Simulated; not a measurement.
Species: Th I. Configuration: [Rn] 6d2 7s2.

Calculated with a radial shooting solver on a logarithmic mesh with Libxc functionals: Dirac Kohn-Sham, PBE, spin-unpolarised, spherical densities, finite nucleus; open shells fill j = l - 1/2 first; Fermi nuclear charge, rms radius 5.7848 fm.

Energy parts (hartree):
total: -26522.1397
kinetic: 32072.0100
electron-nucleus: -68064.1835
Hartree: 9929.3545
exchange-correlation: -459.3207

Orbitals (lengths in bohr, moments of r in powers of bohr):
orbital,occ.,eigenvalue (hartree),<r>
1s1/2,2,-4030.074,0.01411
2s1/2,2,-746.5561,0.05847
2p1/2,2,-720.0232,0.04746
2p3/2,4,-593.8794,0.05741
3s1/2,2,-187.0657,0.1521
3p1/2,2,-174.8625,0.1430
3p3/2,4,-145.9726,0.1610
3d3/2,4,-126.2426,0.1390
3d5/2,6,-120.3129,0.1443
4s1/2,2,-47.01007,0.3316
4p1/2,2,-41.52166,0.3303
4p3/2,4,-34.07651,0.3663
4d3/2,4,-25.22274,0.3643
4d5/2,6,-23.84528,0.3752
4f5/2,6,-12.23371,0.3676
4f7/2,8,-11.88256,0.3731
5s1/2,2,-10.33558,0.6984
5p1/2,2,-8.24233,0.7288
5p3/2,4,-6.53736,0.8077
5d3/2,4,-3.46195,0.9136
5d5/2,6,-3.21086,0.9419
6s1/2,2,-1.66467,1.539
6p1/2,2,-1.06196,1.722
6p3/2,4,-0.77534,1.949
6d3/2,2,-0.11992,3.080
6d5/2,0,-0.10117,3.261
7s1/2,2,-0.15899,4.093

The highest occupied level is 6d3/2 at -3.263 eV. Summed over all electrons, <r^2> = 109.8 bohr^2, which gives a Langevin (diamagnetic) susceptibility term of -87 x 10^-6 cm^3/mol. For comparison, the ionisation energy in NIST's Atomic Spectra Database is 6.307 eV (measured). In exact Kohn-Sham theory the highest level is minus the ionisation energy, but local and semilocal functionals leave it too shallow, through self-interaction and a potential that decays too fast; potentials with the right tail come closer. The electron density at the nucleus is 5.217e+06 e/bohr^3. The density falls to 0.001 e/bohr^3 at r = 5.46 bohr.

Beside tabulated values, note that spin-unpolarised runs miss the spin-polarisation part of the exchange energy of open shells.

The run behind this took 0.26 s of wall time on one thread (processor not recorded).
